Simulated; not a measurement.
Mulliken charges of CBr3F (`FC(Br)(Br)Br`) from PBE/def2-TZVPP (PBE0-D4/def2-TZVP geometry).

| atom | x (Å) | y (Å) | z (Å) | charge (e) |
| --- | --- | --- | --- | --- |
| F1 | 1.207 | -0.793 | 0.071 | -0.065 |
| C2 | 0.094 | -0.069 | -0.003 | 0.115 |
| Br3 | -0.963 | -0.412 | 1.579 | -0.017 |
| Br4 | -0.873 | -0.597 | -1.591 | -0.017 |
| Br5 | 0.585 | 1.797 | -0.098 | -0.017 |

Task: By hand: the dipole of these point charges (1 e Å = 4.8032 D).

Result: Σ q r = (-0.046, 0.030, -0.003) e Å, of length 0.055 e Å = 0.26 D.

Task: How does the dipole of the full density compare? (Estimate.)

Result: Computed: (-0.053, 0.034, -0.003) e Å, 0.30 D; the point charges give 0.87 times that, at 1° from its direction.

Point charges leave out the atoms' own dipoles, such as those of lone pairs, and Mulliken's split depends on the basis, so the close match here is no proof of good charges.

Wall times of runs on this molecule (5 atoms): PBE0-D4/def2-TZVPP single point, 3.7 s; PBE0-D4/def2-TZVP relaxation, 25 s; PBE0-D4/def2-TZVP vibrational analysis, 2 min. They ran on 4 threads of Arm Neoverse V2. The hosts were shared, so the times are rough. The program was a development build.
